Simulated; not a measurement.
Task: The actinium ion Ac2+ is in [Rn] 7s1. All-electron calculation, scalar-relativistic Kohn-Sham, BLYP, spin-polarised, spherical densities, finite nucleus; Fermi nuclear charge, rms radius of each element as measured or else 0.836 A^(1/3) + 0.57 fm. Program: a radial shooting solver on a logarithmic mesh with Libxc functionals. Open shells are filled with parallel spins first. One electron is removed from 7s, 6p, 6s, 5d in turn, with full relaxation. Which removal costs least, and what does each cost?

Result: 7s 17.751 eV; 6p 38.580 eV; 6s 60.153 eV; 5d 102.52 eV. The 7s electron leaves first.

Timing: 5 timed runs behind this took 0.31 to 0.39 s of wall time each (median 0.35 s), on one thread (processor not recorded).
